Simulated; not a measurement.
FOS, charge -1, singlet, geometry from GFN2-xTB (a state made from the parent by changing its charge) (a gas-phase anion, which may not be bound at this level); PBE/def2-SVPD run with an electronic-structure code.

The program was given this input:
Input:
```yaml
crystal:
  periodic: [false, false, false]
  atoms:
    - {symbol: O, position_ang: [-1.27463780, -0.53638971, 0.03060707]}
    - {symbol: S, position_ang: [-0.16339039, 0.49202340, 0.00116830]}
    - {symbol: F, position_ang: [1.42348318, -0.39791743, -0.02928327]}
basis:
  gaussian:
    orbitals: def2-SVPD
hamiltonian:
  xc: pbe
total_charge: -1
accuracy: high
```

Problem. Write the output that the program gives for this input, abridged.

Solution. 
```
Functional definition: PBE
1342 factors; integrals over basis functions are off by at most 3.6e-9 eV
mean field evaluation 1: about -15579.2998 eV, gradient 4.8e1 eV
mean field evaluation 2: about -15532.4000 eV, gradient 1.5e2 eV
mean field evaluation 4: about -15583.5001 eV, gradient 1.3e1 eV
mean field evaluation 8: about -15583.7941 eV, gradient 7.6e-1 eV
mean field evaluation 16: about -15583.7957 eV, gradient 3.9e-5 eV
mean field evaluation 32: about -15579.4217 eV, gradient 8.7e-5 eV
mean field -15583.79568714 eV, -572.6939284264 hartree, gradient 5.2e-9 eV, S^2 0.000000; 3 other end points of the search recorded, 0 dependent functions left out
reference -15583.79568987 eV, -572.6939285266 hartree; 17, 17 occupied and 56, 56 virtual orbitals, 1342 factors
Total energy: -15583.79568987 eV, -572.6939285266 hartree
```
